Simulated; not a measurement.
Results of a calculation; reference values are marked as such.
Species: La V. Configuration: [Kr] 4d10 5s1 5p5 4f1 (not the ground configuration). Code: a radial shooting solver on a logarithmic mesh with Libxc functionals. Model: Dirac Kohn-Sham, XLYP, spin-unpolarised, spherical densities, point nucleus; open shells fill j = l - 1/2 first.

Normalised radial functions P(r) = r R(r) (large component), r in bohr:

r           4p3/2    4d3/2   4f7/2
0.001172   0.0015   0.0000  0.0000
0.001806   0.0035   0.0000  0.0000
0.00276    0.0078   0.0001  0.0000
0.004251   0.0174   0.0003  0.0000
0.006548   0.0378   0.0011  0.0000
0.01001    0.0784   0.0032  0.0000
0.01541    0.1559   0.0098  0.0001
0.02374    0.2832   0.0291  0.0003
0.03657    0.4438   0.0806  0.0014
0.05588    0.5323   0.1975  0.0058
0.08607    0.3345   0.4149  0.0229
0.1326    -0.2724   0.6625  0.0773
0.2026    -0.7835   0.6444  0.2117
0.312     -0.2647   0.0092  0.4662
0.4806     1.0163  -0.9513  0.7719
0.7404     1.3088  -1.2390  0.9266
1.131      0.5661  -0.6980  0.8103
1.743      0.0819  -0.1700  0.5148
2.684      0.0028  -0.0137  0.2083
4.102      0.0000  -0.0002  0.0430
6.318      0.0000  0.0000  0.0024

4p3/2: eigenvalue -227.69 eV, 2 radial nodes at r = 0.112, 0.342 bohr, <r> = 0.703 bohr, 90 % of the charge inside 1.02 bohr. 4d3/2: eigenvalue -138.85 eV, 1 radial node at r = 0.313 bohr, <r> = 0.766 bohr, 90 % of the charge inside 1.15 bohr. 4f7/2 (empty): eigenvalue -37.830 eV, 0 radial nodes, <r> = 1.13 bohr, 90 % of the charge inside 1.91 bohr.

Run time: the calculation behind this took 0.17 s of wall time on one thread (processor not recorded).
